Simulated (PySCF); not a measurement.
Match the calculated data to a structure.

All candidates are C6H11N.

* 1H NMR: chemical shifts (computed TMS as zero) by class: 3.53 (2 H), 3.01 (2 H), 2.89 (2 H), 1.92 (2 H), 1.22 (3 H) ppm [GIAO PBE0/pcSseg-1]
* Dipole: 1.71 D [PBE0/pcSseg-1]
* Rotational structure: rotational constants A, B, C: 7.218, 1.417, 1.304 GHz [GFN2-xTB]
* NMR, other nuclei: isotropic shieldings of nuclei other than C and H, by class: -107 (1 N) ppm [GIAO PBE0/pcSseg-1]
* 13C NMR: chemical shifts (computed TMS as zero) by class: 170.5 (1 C), 50.7 (1 C), 39.4 (1 C), 33.7 (1 C), 18.9 (1 C), 13.3 (1 C) ppm [GIAO PBE0/pcSseg-1]

Gas-phase values; electronic properties from PySCF, density fitting. Levels stand in brackets. The structure is a single GFN2-xTB conformer in the gas phase; no vibrational or solvent corrections. NMR classes are plain means over equivalent atoms (diastereotopic ones count apart unless rotation or inversion swaps them), as if these changed places fast.

Question: Which candidate is it?
A. `CCN=C1CCC1`
B. `C=CN1CCCC1`
C. `N=C1CCCCC1`
D. `C/C=C1/CCNC1`
E. `C1=CCCNCC1`

Answer: A. It is `CCN=C1CCC1`. Numbering: `[CH3:1][CH2:2][N:3]=[C:4]1[CH2:5][CH2:6][CH2:7]1`. Its formula, C6H11N, gives 2 degrees of unsaturation: 1 ring and 1 π bond in the structure found. 6 carbons fall into 6 classes; from least to most shielded: imine carbon [C4] (170.5 ppm), chain sp3 carbon bound to nitrogen [C2] (50.7 ppm), four-membered-ring carbon [C5] (39.4 ppm), four-membered-ring carbon [C7] (33.7 ppm), methyl carbon [C1] (18.9 ppm), four-membered-ring carbon [C6] (13.3 ppm). Hydrogen classes from least to most shielded: 2 H on an sp3 carbon bound to nitrogen, C2 (3.53 ppm), 2 H on a four-membered-ring carbon, C5 (3.01 ppm), 2 H on a four-membered-ring carbon, C7 (2.89 ppm), 2 H on a four-membered-ring carbon, C6 (1.92 ppm), 3 H on a methyl carbon, C1 (1.22 ppm, a mean of values up to 1.0 ppm apart in this geometry). The other shieldings belong to: -107 ppm, imine nitrogen [N3]. The optimised geometry has point group C1 and is an asymmetric top.

The others, at the same levels:
- `C=CN1CCCC1` fails: it has 4 carbon classes against 6; its computed 13C shifts are 141.7 (1 C), 79.7 (1 C), 50.4 (2 C), 29.7 (2 C) ppm, 1H shifts are 6.43 (1 H), 3.68 (1 H), 3.46 (1 H), 3.23 (4 H), 1.88 (4 H) ppm and rotational constant A is 6.139 GHz (against 7.218 GHz).
- `N=C1CCCCC1` fails: its computed 13C shifts are 183.3 (1 C), 45.5 (1 C), 42.6 (1 C), 32.1 (1 C), 32.1 (1 C), 30.2 (1 C) ppm, 1H shifts are 10.08 (1 H), 2.36 (2 H), 2.12 (2 H), 1.74 (2 H), 1.68 (2 H), 1.58 (2 H) ppm and rotational constant A is 4.205 GHz (against 7.218 GHz).
- `C/C=C1/CCNC1` fails: its computed 13C shifts are 147.9 (1 C), 122.8 (1 C), 52.4 (1 C), 51.4 (1 C), 36.7 (1 C), 18.7 (1 C) ppm, 1H shifts are 5.63 (1 H), 3.85 (2 H), 3.09 (2 H), 2.47 (2 H), 1.73 (3 H), 0.54 (1 H) ppm and rotational constant A is 6.046 GHz (against 7.218 GHz).
- `C1=CCCNCC1` fails: it has 3 carbon classes against 6; its computed 13C shifts are 142.7 (2 C), 52.1 (2 C), 40.1 (2 C) ppm, 1H shifts are 6.42 (2 H), 2.82 (4 H), 2.26 (4 H), 0.51 (1 H) ppm and rotational constant A is 3.401 GHz (against 7.218 GHz).

Each candidate is one conformer, not necessarily the lowest. The conformers computed, where there is a choice (atom-mapped SMILES and torsion angles):
- `[CH3:1][CH2:2][N:3]=[C:4]1[CH2:5][CH2:6][CH2:7]1`: C1–C2–N3–C4 -121°

The conformers of `C=CN1CCCC1`, `N=C1CCCCC1` and `C/C=C1/CCNC1` aren't listed.

Run times: 8 timed runs behind this (inputs of 18 atoms) took 24 to 86 s of wall time each (median 46 s), on one thread of Arm Neoverse V1 or Intel Xeon at 2.5 GHz (where recorded). Some hosts were shared with other jobs.
